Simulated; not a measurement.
Wavefunction ladder for C$_{2}$H$_{6}$AsN, SMILES `C1C[AsH]N1`

Z-matrix (Å, degrees):
```
C
As 1 2.467
N 1 1.479 2 50.2
C 1 1.535 2 53.7 3 163.6
H 1 1.095 2 140.6 3 77.8
H 1 1.096 2 111.9 3 -96.5
H 2 1.533 1 89.4 3 97.9
H 3 1.013 1 111.6 2 112.4
H 4 1.091 1 113.2 2 -110.1
H 4 1.089 1 117.1 2 120.9
```

Charge 0, multiplicity 1. Correlated methods include outer-core shells of As, which these sets cover unevenly. Scalar relativity is left out up to krypton. Geometry: relaxed with PBE0-D4/def2-TZVP. Frozen core, restricted reference, the Gaussian-basis code of the program.

| basis | HF (Eh) | MP2 corr. | CCSD corr. | (T) | CCSD(T) total |
| --- | --- | --- | --- | --- | --- |
| def2-SVP | ? | ? | -0.71917 | ? | ? |
| def2-TZVPP | -2367.88606 | -0.82310 | -0.85096 | -0.03613 | -2368.77315 |
| def2-QZVPP | -2367.93764 | ? | – | – | – |

Fill in the withheld values. (Best estimate.)

Computed: def2-SVP HF (Eh): -2367.44979; def2-SVP MP2 corr.: -0.68280; def2-SVP (T): -0.02305; def2-SVP CCSD(T) total: -2368.19201; def2-QZVPP MP2 corr.: -1.14141.

Wall-clock times of runs on this molecule (10 atoms): PBE0-D4/def2-SVP single point, 1.1 s; CCSD(T)/def2-SVP single point, 4.3 s; PBE0-D4/def2-TZVP relaxation, 37 s; CCSD(T)/def2-TZVPP single point, 2.1 min. They ran on 4 threads of Arm Neoverse V1 (where recorded). Some hosts were shared with other jobs. The program was a development build.
